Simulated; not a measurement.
H3B3Cl2N3, charge +1, singlet, geometry from GFN2-xTB (a state made from the parent by changing its charge). Base run: MP2/cc-pVDZ.

The input:
Input:
```yaml
crystal:
  periodic: [false, false, false]
  atoms:
    - {symbol: Cl, position_ang: [-2.73072671, 0.82234927, 0.34660235]}
    - {symbol: B, position_ang: [-1.27096731, 0.05406610, 0.02701600]}
    - {symbol: N, position_ang: [-1.29475643, -1.33089952, -0.53880789]}
    - {symbol: B, position_ang: [-0.05552587, -1.78948111, -0.73099154]}
    - {symbol: N, position_ang: [1.21020199, -1.39411078, -0.57434133]}
    - {symbol: B, position_ang: [1.27233114, -0.01011264, -0.00906130]}
    - {symbol: Cl, position_ang: [2.77744721, 0.68335351, 0.26846757]}
    - {symbol: N, position_ang: [0.01900471, 0.61248138, 0.25019471]}
    - {symbol: H, position_ang: [-2.19207396, -1.76248352, -0.71168277]}
    - {symbol: H, position_ang: [2.07935311, -1.87027065, -0.77227399]}
    - {symbol: H, position_ang: [0.04813061, 1.55114757, 0.63363382]}
basis:
  gaussian:
    orbitals: cc-pVDZ
total_charge: 1
magnetization: {spin_polarized: false}
correlation: {method: mp2}
```

Each row names what was changed in the base input (with any setting that the change needs).

| change | basis functions | E (Eh) | MP2 correlation (Eh) |
|---|---|---|---|
| base | 135 | -1159.19516 | -0.96489 |
| basis = STO-3G | 51 | -1145.67510 | -0.28661 |
| basis = def2-SV(P) | [?] | [?] | [?] |
| basis = 6-31G* | [?] | [?] | [?] |
| basis = def2-SVP | 135 | [?] | [?] |
| basis = pcseg-1 | 135 | [?] | [?] |
| basis = cc-pV(D+d)Z | 145 | -1159.20568 | -0.97113 |
| basis = 6-311G** | 180 | -1159.28811 | -1.01573 |
| basis = aug-pcseg-1 | 219 | -1159.08987 | -1.00289 |
| basis = def2-TZVP | 278 | -1159.52981 | -1.21304 |
| basis = pcseg-2 | 290 | -1159.50726 | -1.19988 |
| basis = cc-pVTZ | 290 | -1159.55647 | -1.22930 |
| basis = pc-2 | 290 | -1159.51440 | -1.19773 |

Fill in the missing entries.


- basis = def2-SV(P), basis functions: 126
- basis = def2-SV(P), E (Eh): -1158.66901
- basis = def2-SV(P), MP2 correlation (Eh): -0.94822
- basis = 6-31G*, basis functions: 134
- basis = 6-31G*, E (Eh): -1159.11056
- basis = 6-31G*, MP2 correlation (Eh): -0.94738
- basis = def2-SVP, E (Eh): -1158.70704
- basis = def2-SVP, MP2 correlation (Eh): -0.96510
- basis = pcseg-1, E (Eh): -1159.02181
- basis = pcseg-1, MP2 correlation (Eh): -0.95801

Totals compare only among sets that treat the same electrons; sets with core potentials leave the core out.
